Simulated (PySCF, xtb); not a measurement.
CI₃, SMILES I[C-](I)I, charge -1.

GFN2-xTB in xtb 6.7.1 at its own geometry gives an orbital gap of 2.97 eV.

Geometry: B3LYP-D3(BJ)/def2-SVPD. The def2 effective core potentials stand for the cores of I; spin–orbit coupling is left out.

Problem. What does HF/def2-SVPD (PySCF) give? (Estimate from the structure and the level; the computed values follow.)

Solution. gap 8.33 eV (levels -4.23 and 4.11 eV).
